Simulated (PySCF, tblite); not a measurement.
C3H10GeO2Si.
Z-matrix (Å and degrees, GFN2-xTB geometry), rows numbered from 1:
```
C 
O   1  1.4224
C   2  1.3407  1  118.01
O   3  1.2057  2  122.93  1    -0.19
Si  3  1.9179  2  110.94  1   177.61
C   5  1.8924  3  106.79  2    30.92
Ge  6  1.9784  5  114.86  3   -45.90
H   1  1.0917  2  109.87  3    83.55
H   1  1.0871  2  106.71  3  -156.89
H   1  1.0918  2  109.68  3   -36.43
H   5  1.4678  3  106.15  2   -87.99
H   5  1.4641  3  107.91  2   152.93
H   6  1.0894  5  108.86  3  -167.40
H   6  1.0902  5  110.38  3    76.34
H   7  1.4931  6  113.64  5    91.80
H   7  1.4925  6  113.93  5   -34.94
H   7  1.5097  6  107.56  5  -152.05
```

Jobs on this species (17 atoms, 90 electrons) with PySCF (density fitting). Hardware of each: Arm Neoverse V1, one thread, on a shared host. Times come from a shared host and carry two figures at best.

Task: Rank these jobs by wall time, shortest first.
A. PBE0/pcSseg-1; shieldings, charges and field gradients; 200 basis functions
D. CAM-B3LYP/def2-SVPD; 8 singlets by full TDDFT, 3 Tamm–Dancoff triplets, polarisability; 248 basis functions

Result: A (42 s), D (1.7 min).

All jobs:

| level and settings | work | basis functions | SCF cycles | wall time |
| --- | --- | --- | --- | --- |
| PBE0/pcSseg-1 | shieldings, charges and field gradients | 200 | 13 | 42 s |
| CAM-B3LYP/def2-SVPD | 8 singlets by full TDDFT, 3 Tamm–Dancoff triplets, polarisability | 248 | 13 | 1.7 min |
